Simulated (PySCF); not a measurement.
# Nuclear repulsion and electron count by hand

System: CH (SMILES [CH]), doublet, at a GFN2-xTB geometry. Level: MP2/6-311G** (PySCF). Sums are taken with unrounded values, so a last digit can differ.

Coordinates (Å):

```
atom        x        y         z
----  -------  -------  --------
C1    0.00000  0.00000  -0.15909
H2    0.00000  0.00000   0.95455
```

**Question.** Work out the nuclear repulsion energy and the numbers of alpha and beta electrons.

**Answer.** In atomic units each pair adds Z_i Z_j / r_ij, with r in bohr (1 bohr = 0.529177 Å).
| pair | r (Å) | r (bohr) | Z_i Z_j | term (Eh) |
|---|---|---|---|---|
| C1-H2 | 1.1136 | 2.1045 | 6 | 2.8511 |
The sum is 2.8511 Eh; PySCF gives 2.8511 Eh. The atomic numbers add up to 7, so at charge +0 there are 7 electrons; multiplicity 2 means 1 unpaired, so 4 alpha and 3 beta.
